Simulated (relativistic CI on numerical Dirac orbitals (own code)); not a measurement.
## Line list: Electric-dipole lines, Ra20+

Method of calculation: Dirac-Coulomb-Breit CI, KLI orbitals optimised for each configuration, model QED (radiative potential, 1s self-energy scaled to tabulated hydrogen-like ionisation energies), unscaled Slater integrals (own radial code, finite nucleus).

Configurations in the expansion (outside the closed core [Kr] 4d10): 4f¹⁴5s²5p⁶, 4f¹⁴5s²5p⁵5d, 4f¹⁴5s5p⁶5d, 4f¹⁴5s²5p⁵5f, 4f¹⁴5s5p⁶5f, 4f¹⁴5s²5p⁵5g, 4f¹⁴5s²5p⁵6s, 4f¹⁴5s5p⁶5g, 4f¹⁴5s²5p⁵6p, 4f¹³5s²5p⁶5d, 4f¹⁴5s²5p⁵6d, 4f¹⁴5s5p⁶6s, 4f¹⁴5s5p⁶6p, 4f¹⁴5s²5p⁵7s, 4f¹⁴5s²5p⁵6f, 4f¹³5s²5p⁶6s, 4f¹⁴5p⁶5d², 4f¹⁴5p⁵5d³, 4f¹⁴5p⁵5d²5f, 4f¹⁴5p⁵5d²5g, 4f¹⁴5p⁵5d²6s, 4f¹⁴5p⁶5f², 4f¹⁴5p⁵5d5f², 4f¹⁴5p⁵5f³, 4f¹⁴5p⁵5f²5g, 4f¹⁴5p⁵5f²6s, 4f¹⁴5p⁶5g², 4f¹⁴5p⁵5d5g², 4f¹⁴5p⁵5f5g², 4f¹⁴5p⁵5g³, 4f¹⁴5p⁵5g²6s. Double excitations out of closed p, d and f shells are left out; levels of such configurations are missing from the list, as are those of other unlisted configurations, and high levels can miss mixing partners. These lack a partner that the ground configuration has and come out too high: 4f¹⁴5s²5p⁵6p, 4f¹³5s²5p⁶5d, 4f¹⁴5s²5p⁵6d, 4f¹⁴5s²5p⁵7s, 4f¹⁴5s²5p⁵6f.

```tsv
λ vac (nm)	Lower	Upper	A (s⁻¹)	E lower (eV)	E upper (eV)
4.6862	4f¹⁴5s²5p⁶ ¹S0 [1]	4f¹³5s²5p⁶5d ¹P°1 [53]	1.09e+12	0.000	264.573
8.5420	4f¹⁴5s²5p⁶ ¹S0 [1]	4f¹⁴5s²5p⁵5d ¹P°1 [13]	1.49e+12	0.000	145.147
8.6354	4f¹⁴5s²5p⁵5d ³F°4 [6]	4f¹⁴5s²5p⁵6p ³D3 [31]	2.28e+11	93.594	237.171
9.3841	4f¹⁴5s²5p⁵5d ³F°3 [4]	4f¹⁴5s²5p⁵6p ³D2 [29]	2.53e+11	87.768	219.889
9.8995	4f¹⁴5s²5p⁵5d ³P°0 [2]	4f¹⁴5s²5p⁵5f ³D1 [24]	4.22e+11	83.582	208.826
10.087	4f¹⁴5s²5p⁵5d ³P°1 [3]	4f¹⁴5s²5p⁵5f ³D1 [24]	5.26e+11	85.909	208.826
10.223	4f¹⁴5s²5p⁵5d ³P°1 [3]	4f¹⁴5s5p⁶5d ¹D2 [22]	1.84e+11	85.909	207.188
10.382	4f¹⁴5s²5p⁵5d ³F°3 [4]	4f¹⁴5s5p⁶5d ¹D2 [22]	2.25e+11	87.768	207.188
10.446	4f¹⁴5s²5p⁵5d ³D°2 [5]	4f¹⁴5s5p⁶5d ¹D2 [22]	2.32e+11	88.500	207.188
10.480	4f¹⁴5s²5p⁵5d ¹D°2 [7]	4f¹⁴5s5p⁶5d ¹D2 [27]	3.18e+11	95.062	213.372
10.493	4f¹⁴5s²5p⁵5d ³F°4 [6]	4f¹⁴5s5p⁶5d ³D3 [26]	2.07e+11	93.594	211.750
10.495	4f¹⁴5s²5p⁵5d ³F°2 [10]	4f¹⁴5s²5p⁵5f ³G3 [37]	4.94e+11	133.322	251.455
10.510	4f¹⁴5s²5p⁵5d ³D°2 [5]	4f¹⁴5s²5p⁵5f ¹F3 [21]	3.29e+11	88.500	206.471
10.601	4f¹⁴5s²5p⁵5d ³F°3 [4]	4f¹⁴5s²5p⁵5f ³G4 [19]	4.78e+11	87.768	204.726
10.625	4f¹⁴5s²5p⁵5d ¹D°2 [7]	4f¹⁴5s5p⁶5d ³D3 [26]	3.71e+11	95.062	211.750
10.907	4f¹⁴5s²5p⁵5d ³D°3 [8]	4f¹⁴5s5p⁶5d ³D3 [26]	2.46e+11	98.077	211.750
10.961	4f¹⁴5s²5p⁵5f ³G5 [20]	4f¹⁴5s5p⁶5f ³F°4 [83]	2.98e+11	205.009	318.122
10.973	4f¹⁴5s²5p⁵5f ³G4 [19]	4f¹⁴5s5p⁶5f ³F°3 [82]	3.13e+11	204.726	317.714
11.046	4f¹⁴5s²5p⁵5d ³P°2 [11]	4f¹⁴5s²5p⁵5f ³D3 [41]	5.19e+11	141.740	253.982
11.128	4f¹⁴5s²5p⁵5d ³F°4 [6]	4f¹⁴5s²5p⁵5f ³G5 [20]	4.60e+11	93.594	205.009
11.185	4f¹⁴5s²5p⁵5d ³F°3 [12]	4f¹⁴5s²5p⁵5f ³G4 [39]	4.60e+11	142.938	253.783
11.218	4f¹⁴5s5p⁶5d ¹D2 [22]	4f¹⁴5s5p⁶5f ³F°3 [82]	3.56e+11	207.188	317.714
11.236	4f¹⁴5s²5p⁵5d ³D°3 [8]	4f¹⁴5s²5p⁵5f ³F4 [23]	4.22e+11	98.077	208.419
11.309	4f¹⁴5s²5p⁵5d ¹P°1 [13]	4f¹⁴5s²5p⁵5f ³F2 [43]	3.81e+11	145.147	254.779
11.310	4f¹⁴5s²5p⁵5f ³D1 [24]	4f¹⁴5s5p⁶5f ³F°2 [84]	6.38e+11	208.826	318.445
11.546	4f¹⁴5s5p⁶5d ¹D2 [27]	4f¹⁴5s5p⁶5f ¹F°3 [85]	6.32e+11	213.372	320.754
11.573	4f¹⁴5s²5p⁶ ¹S0 [1]	4f¹⁴5s²5p⁵5d ³D°1 [9]	4.45e+11	0.000	107.134
11.656	4f¹⁴5s5p⁶5d ³D3 [26]	4f¹⁴5s5p⁶5f ³F°4 [83]	4.40e+11	211.750	318.122
11.670	4f¹⁴5s²5p⁵5d ³D°1 [9]	4f¹⁴5s5p⁶5d ¹D2 [27]	3.51e+11	107.134	213.372
13.008	4f¹⁴5s5p⁶5d ³D3 [18]	4f¹⁴5s²5p⁵5g ³F°4 [75]	1.97e+11	200.214	295.528
13.542	4f¹⁴5s²5p⁵5f ³G3 [37]	4f¹⁴5s²5p⁵5g ³H°4 [102]	3.32e+11	251.455	343.014
13.635	4f¹⁴5s²5p⁵5f ³G4 [19]	4f¹⁴5s²5p⁵5g ³H°5 [76]	3.24e+11	204.726	295.657
13.645	4f¹⁴5s²5p⁵5f ¹F3 [21]	4f¹⁴5s²5p⁵5g ¹G°4 [77]	3.06e+11	206.471	297.335
13.764	4f¹⁴5s²5p⁵5f ³F2 [43]	4f¹⁴5s²5p⁵5g ³G°3 [105]	3.53e+11	254.779	344.859
13.778	4f¹⁴5s²5p⁵5f ³D3 [41]	4f¹⁴5s²5p⁵5g ³F°4 [104]	3.84e+11	253.982	343.969
13.796	4f¹⁴5s²5p⁵5f ³G5 [20]	4f¹⁴5s²5p⁵5g ³H°6 [74]	3.27e+11	205.009	294.880
13.833	4f¹⁴5s²5p⁵5f ³G4 [39]	4f¹⁴5s²5p⁵5g ³H°5 [103]	3.28e+11	253.783	343.415
13.908	4f¹⁴5s²5p⁵5f ³F4 [23]	4f¹⁴5s²5p⁵5g ³G°5 [78]	3.10e+11	208.419	297.564
14.067	4f¹⁴5s²5p⁵5f ³F2 [25]	4f¹⁴5s²5p⁵5g ¹F°3 [79]	2.21e+11	209.752	297.894
21.304	4f¹⁴5s²5p⁵6p ³D2 [29]	4f¹⁴5s²5p⁵6d ³F°3 [64]	1.11e+11	219.889	278.086
24.139	4f¹⁴5s²5p⁵6d ³F°3 [64]	4f¹⁴5s²5p⁵6f ³G4 [94]	1.21e+11	278.086	329.448
25.409	4f¹⁴5s²5p⁵6d ³F°4 [66]	4f¹⁴5s²5p⁵6f ³G5 [95]	1.15e+11	281.172	329.967
25.508	4f¹⁴5s²5p⁵6d ³D°3 [69]	4f¹⁴5s²5p⁵6f ³F4 [99]	1.00e+11	282.617	331.224
28.177	4f¹⁴5s²5p⁵6p ³D3 [31]	4f¹⁴5s²5p⁵6d ³F°4 [66]	6.76e+10	237.171	281.172
28.488	4f¹⁴5s²5p⁵6s ³P°2 [15]	4f¹⁴5s²5p⁵6p ³D3 [31]	4.35e+10	193.650	237.171
```

Terms are leading LS components. Brackets give the number of a level in order of energy, since labels repeat. The list gives strong lines, with weight on those to low levels, without lines whose two gauges differ by over a factor of 2.5, among the lowest 240 of 5910 levels, so that lines to higher ones, which can be the strongest, are missing. Levels whose partners in the same complex of configurations lie outside the list can be far off, and so can their lines. Rates are taken at the computed energies, electric ones in the length gauge.

At this charge energies of transitions that change n are usually good to better than 1 %, and those within a shell (Δn = 0) to a few per cent.

LS names give the leading component of a level, which can be under half, so a name can repeat, a term be missing and a line seem to break the LS rules.

Run time: the run behind this took 7.2 s on one thread of Arm Neoverse V2. The host was shared, so the time is rough.
